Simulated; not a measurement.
Species: Cm II. Configuration: [Rn] 5f7 7s2. Method: scalar-relativistic Kohn-Sham, PBE, spin-polarised, spherical densities, finite nucleus; open shells are filled with parallel spins first (spin-orbit coupling, left out, can overturn this in heavy ions); Fermi nuclear charge, rms radius 5.8153 fm; computed with a radial shooting solver on a logarithmic mesh with Libxc functionals. Some entries of the table are withheld. Estimate them.

orbital  occ.  eigenvalue (eV)  <r^2> (bohr^2)  r(max) (bohr)
1s down     1        -128709.6       0.0002317       0.007511
1s up       1        -128709.6       0.0002317       0.007511
2s up       1        -24476.97        0.003441        0.04519
2s down     1        -24476.95        0.003441        0.04519
2p up       3        -20033.18        0.003149        0.03909
2p down     3        -20033.16        0.003149        0.03909
3s up       1        -6273.705         0.02205         0.1283
3s down     1        -6272.877         0.02205         0.1282
3p up       3        -5052.090         0.02404         0.1321
3p down     3        -5051.217         0.02404         0.1321
3d up       5        -4057.768         0.02010         0.1082
3d down     5        -4057.085         0.02009         0.1082
4s up       1        -1646.430          0.1008         0.2849
4s down     1        -1645.901          0.1008         0.2849
4p up       3        -1247.829          0.1189         0.3065
4p down     3        -1247.394          0.1189         0.3065
4d up       5        -869.7138          0.1291         0.3091
4d down     5        -869.2294          0.1290         0.3092
4f up       7        -477.9075          0.1250         0.2662
4f down     7        -477.1206          0.1249         0.2664
5s up       1        -381.8823          0.4216         0.5858
5s down     1        -379.2658          0.4193         0.5849
5p up       3        -256.3625          0.5395         0.6531
5p down     3        -252.9434          0.5359         0.6515
5d up       5        -130.2734          0.7370         0.7325
5d down     5        -126.1454          0.7327         0.7297
6s up       1         -65.2078           1.999          1.231
6s down     1         -61.2960           2.048          1.236
6p up       3         -34.7770           3.087          1.475
6p down     3         -31.9444           3.239          1.493
5f up       7         -16.1115           1.760            (1)
5f down     0         -12.0353           1.959            (2)
7s up       1         -10.7061             (3)          3.042
7s down     1         -10.2034             (4)          3.135
6d up       0          -9.1317           8.325            (5)
6d down     0          -8.0796           9.562            (6)
7p up       0          -5.9608           24.15          4.073
7p down     0          -5.7375           25.66          4.197

Answer. 
(1) 5f up r(max) (bohr): 0.9186
(2) 5f down r(max) (bohr): 0.9169
(3) 7s up <r^2> (bohr^2): 13.23
(4) 7s down <r^2> (bohr^2): 14.04
(5) 6d up r(max) (bohr): 2.112
(6) 6d down r(max) (bohr): 2.222

Cost: the run behind this took 0.34 s on one thread (processor not recorded).
